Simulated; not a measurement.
The protactinium ion Pa6+, configuration [Hg] 6p5 (the NIST ground configuration). Method: Dirac Kohn-Sham, PBE, spin-unpolarised, spherical densities, point nucleus; open shells are shared between the two j in proportion to 2j + 1; computed with a radial shooting solver on a logarithmic mesh with Libxc functionals.

X-ray form factor f0, the Fourier transform of the density (f0(0) = 85):

| sin(theta)/lambda (1/angstrom) | f0 (electrons) |
|---|---|
| 0.05 | 84.284 |
| 0.1 | 82.251 |
| 0.15 | 79.207 |
| 0.2 | 75.548 |
| 0.25 | 71.654 |
| 0.3 | 67.807 |
| 0.4 | 60.811 |
| 0.5 | 54.878 |
| 0.6 | 49.769 |
| 0.8 | 41.361 |
| 1 | 34.917 |
| 1.25 | 28.745 |
| 1.5 | 23.902 |
| 2 | 17.451 |

Timing: the run behind this took 0.2 s (wall time) on one thread (processor not recorded).
